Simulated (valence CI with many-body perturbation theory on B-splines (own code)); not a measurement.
## E1 line list for No⁹⁶⁺

Level of theory: relativistic CI+MBPT: four valence electrons over a frozen Dirac-Fock core [He], a basis of 11 s, 11 p, 10 d, 8 f, 5 g, 2 h functions for each j, with the one-electron correlation potential Σ1, the two-electron term Σ2, the three-electron term Σ3, Breit, model QED; selected CI, second order for the rest, scaled by the run's own slope (own B-spline code, finite nucleus).

No measured spectrum was set against this ion. As an estimate, large intervals hold to a few tenths of a per cent, small ones and those within an open d or f shell to about a per cent. Among the levels kept, up to 1000 cm⁻¹ of a level comes from second order outside the variational space, and about a tenth of that is noise between levels of different J, which matters for small intervals.

Lines 1 to 50 of 576 in falling wavelength, among levels below 34770 eV, chosen from the strongest by gf and those to the six lowest levels. Wavelengths and rates use the calculated energies. Electric multipoles are in the length gauge with retardation, E1 and E2 with the static RPA response of the core. Weak lines are less certain than strong ones. Lines between different terms over intervals too small for the method are left out, as are lines whose strength nearly cancels. The highest levels of a list are the least certain.

Levels are named by their leading jj configuration (3d3/2^4 stands for four electrons in 3d with j = 3/2), which in mixed levels can hold well under half, so a name can repeat and another be missing. Letters in brackets count levels of one name in rising energy.

| λ vac (nm) | Upper | Lower | A (s⁻¹) | log gf | Branch % |
| --- | --- | --- | --- | --- | --- |
| 12.33 | (2s 2p1/2^2 4f7/2) J=3 | (2s 2p1/2^2 4d5/2) J=2 | 9.46e+09 | -0.82 | 0.0 |
| 11.73 | (2s 2p1/2^2 4f7/2) J=4 | (2s 2p1/2^2 4d5/2) J=3 | 9.39e+09 | -0.76 | 0.0 |
| 11.70 | (2s^2 2p1/2 4f7/2) J=4 | (2s^2 2p1/2 4d5/2) J=3 | 1.40e+10 | -0.59 | 0.0 |
| 11.70 | (2s^2 2p1/2 4f7/2) J=3 | (2s^2 2p1/2 4d5/2) J=2 | 1.34e+10 | -0.71 | 0.0 |
| 6.097 | (2s^2 2p1/2 4f5/2) J=2 | (2s^2 2p1/2 4d3/2) J=1 | 8.19e+10 | -0.64 | 0.0 |
| 5.978 | (2s 2p1/2^2 4f5/2) J=3 | (2s 2p1/2^2 4d3/2) J=2 | 9.79e+10 | -0.44 | 0.0 |
| 5.876 | (2s 2p1/2^2 4f5/2) J=2 | (2s 2p1/2^2 4d3/2) J=1 | 9.29e+10 | -0.62 | 0.0 |
| 5.871 | (2s 2p1/2 2p3/2 3d3/2) J=3 [a] | (2s 2p1/2^2 4p3/2) J=2 | 3.30e+10 | -0.92 | 0.0 |
| 5.804 | (2s^2 2p1/2 4f5/2) J=3 | (2s^2 2p1/2 4d3/2) J=2 | 1.07e+11 | -0.42 | 0.0 |
| 5.412 | (2s 2p1/2^2 4d5/2) J=3 | (2s 2p1/2^2 4p3/2) J=2 | 1.50e+11 | -0.34 | 0.0 |
| 5.327 | (2s^2 2p1/2 4d5/2) J=3 | (2s^2 2p1/2 4p3/2) J=2 | 2.30e+11 | -0.16 | 0.0 |
| 5.314 | (2s 2p1/2^2 4d5/2) J=2 | (2s 2p1/2^2 4p3/2) J=1 | 2.08e+11 | -0.36 | 0.0 |
| 5.286 | (2s^2 2p1/2 4d5/2) J=2 | (2s^2 2p1/2 4p3/2) J=1 | 2.12e+11 | -0.35 | 0.0 |
| 5.215 | (2s 2p1/2 2p3/2 3p1/2) J=2 [b] | (2s 2p1/2 2p3/2 3s) J=3 | 3.45e+10 | -1.15 | 0.0 |
| 4.727 | (2s 2p1/2 2p3/2 3d3/2) J=3 [b] | (2s 2p1/2^2 4p3/2) J=2 | 4.64e+10 | -0.96 | 0.0 |
| 3.086 | (2s 2p1/2 2p3/2^2) J=2 [a] | (2s^2 2p3/2^2) J=2 | 5.66e+09 | -2.39 | 0.0 |
| 2.788 | (2s 2p1/2 2p3/2^2) J=3 | (2s^2 2p3/2^2) J=2 | 2.57e+10 | -1.68 | 0.0 |
| 2.569 | (2s 2p1/2^2 3d5/2) J=3 | (2s^2 2p1/2 3d5/2) J=2 | 1.11e+11 | -1.12 | 0.0 |
| 2.556 | (2p1/2^2 2p3/2 3d5/2) J=4 | (2s 2p1/2 2p3/2 3d5/2) J=3 [c] | 1.12e+11 | -1.01 | 0.0 |
| 2.479 | (2p1/2^2 2p3/2 3d5/2) J=3 | (2s 2p1/2 2p3/2 3d5/2) J=2 [c] | 1.27e+11 | -1.09 | 0.0 |
| 2.431 | (2s 2p1/2^2 2p3/2) J=2 | (2s^2 2p1/2 2p3/2) J=2 | 3.38e+10 | -1.82 | 42.0 |
| 2.388 | (2p1/2^2 2p3/2 3d5/2) J=1 | (2p1/2^2 2p3/2 3p3/2) J=0 | 3.27e+11 | -1.08 | 0.0 |
| 2.369 | (2s 2p1/2^2 2p3/2) J=2 | (2s^2 2p1/2 2p3/2) J=1 | 3.81e+10 | -1.80 | 47.3 |
| 2.363 | (2p1/2^2 2p3/2 3d5/2) J=2 | (2p1/2^2 2p3/2 3p3/2) J=2 | 2.43e+11 | -0.99 | 0.0 |
| 2.360 | (2s 2p1/2 2p3/2 3d5/2) J=3 [d] | (2s^2 2p3/2 3d5/2) J=2 | 1.09e+11 | -1.20 | 0.0 |
| 2.312 | (2s^2 2p3/2 3d5/2) J=1 | (2s^2 2p3/2 3p3/2) J=0 | 3.56e+11 | -1.07 | 0.0 |
| 2.309 | (2s^2 2p3/2 3d5/2) J=2 | (2s^2 2p3/2 3p3/2) J=2 | 2.56e+11 | -0.99 | 0.0 |
| 2.273 | (2p1/2^2 2p3/2 3d5/2) J=3 | (2p1/2^2 2p3/2 3p3/2) J=2 | 4.48e+11 | -0.61 | 0.0 |
| 2.273 | (2s 2p1/2 2p3/2 3d5/2) J=1 [c] | (2s 2p1/2 2p3/2 3p3/2) J=1 [d] | 2.74e+11 | -1.20 | 0.0 |
| 2.271 | (2s 2p1/2 2p3/2 3d5/2) J=3 [b] | (2s 2p1/2 2p3/2 3p3/2) J=3 [b] | 2.64e+11 | -0.85 | 0.0 |
| 2.256 | (2s 2p1/2 2p3/2 3d5/2) J=4 [b] | (2s 2p1/2 2p3/2 3p3/2) J=3 [b] | 5.30e+11 | -0.44 | 0.0 |
| 2.248 | (2s 2p1/2 2p3/2 3d5/2) J=2 [d] | (2s 2p1/2 2p3/2 3p3/2) J=1 [d] | 3.67e+11 | -0.86 | 0.0 |
| 2.246 | (2s 2p1/2^2 3d5/2) J=3 | (2s 2p1/2^2 3p3/2) J=2 | 6.03e+11 | -0.50 | 0.0 |
| 2.244 | (2s 2p1/2 2p3/2 3d5/2) J=2 [b] | (2s 2p1/2 2p3/2 3p3/2) J=1 [b] | 2.03e+11 | -1.12 | 0.0 |
| 2.240 | (2s 2p1/2 2p3/2 3d5/2) J=4 [a] | (2s 2p1/2 2p3/2 3p3/2) J=3 [a] | 7.18e+11 | -0.31 | 0.6 |
| 2.236 | (2p1/2^2 2p3/2 3d5/2) J=4 | (2p1/2^2 2p3/2 3p3/2) J=3 | 6.16e+11 | -0.38 | 0.2 |
| 2.234 | (2s 2p1/2 2p3/2 3d5/2) J=2 [c] | (2s 2p1/2 2p3/2 3p3/2) J=1 [c] | 5.68e+11 | -0.67 | 0.0 |
| 2.234 | (2s 2p1/2 2p3/2 3d5/2) J=3 [a] | (2s 2p1/2 2p3/2 3p3/2) J=2 [a] | 4.80e+11 | -0.60 | 0.0 |
| 2.233 | (2s^2 2p3/2 3d5/2) J=3 | (2s^2 2p3/2 3p3/2) J=2 | 5.11e+11 | -0.57 | 0.0 |
| 2.228 | (2s 2p1/2 2p3/2 3d5/2) J=5 | (2s 2p1/2 2p3/2 3p3/2) J=4 | 7.00e+11 | -0.24 | 30.7 |
| 2.226 | (2s 2p1/2 2p3/2 3d5/2) J=3 [d] | (2s 2p1/2 2p3/2 3p3/2) J=2 [d] | 5.04e+11 | -0.58 | 0.0 |
| 2.224 | (2p1/2^2 2p3/2 3d5/2) J=2 | (2p1/2^2 2p3/2 3p3/2) J=1 | 3.91e+11 | -0.84 | 0.0 |
| 2.220 | (2s 2p1/2 2p3/2 3d5/2) J=1 [c] | (2s 2p1/2 2p3/2 3p3/2) J=0 [b] | 3.54e+11 | -1.11 | 0.0 |
| 2.217 | (2s 2p1/2^2 3d5/2) J=2 | (2s 2p1/2^2 3p3/2) J=1 | 6.88e+11 | -0.60 | 0.0 |
| 2.214 | (2s^2 2p1/2 3d5/2) J=2 | (2s^2 2p1/2 3p3/2) J=1 | 7.26e+11 | -0.57 | 0.0 |
| 2.213 | (2s^2 2p1/2 3d5/2) J=3 | (2s^2 2p1/2 3p3/2) J=2 | 7.46e+11 | -0.42 | 0.0 |
| 2.205 | (2s 2p1/2 2p3/2 3d5/2) J=4 [c] | (2s 2p1/2 2p3/2 3p3/2) J=3 [c] | 7.19e+11 | -0.33 | 0.0 |
| 2.204 | (2s 2p1/2 2p3/2 3d5/2) J=3 [b] | (2s 2p1/2 2p3/2 3p3/2) J=2 [b] | 2.92e+11 | -0.83 | 0.0 |
| 2.204 | (2s 2p1/2 2p3/2 3d5/2) J=3 [c] | (2s 2p1/2 2p3/2 3p3/2) J=2 [c] | 7.65e+11 | -0.41 | 0.0 |
| 2.195 | (2s^2 2p3/2 3d5/2) J=4 | (2s^2 2p3/2 3p3/2) J=3 | 7.87e+11 | -0.29 | 10.5 |

Question: How does gf follow from A for the line at 2.369 nm?

Answer: gf = 1.4992 × (2J+1)_upper × A / σ², with σ = 4221756 cm⁻¹ and 2J+1 = 5: gf = 0.0160.

The calculation behind this needed 1.7 min of wall time on one thread of Arm Neoverse V1. The host was shared with other jobs.
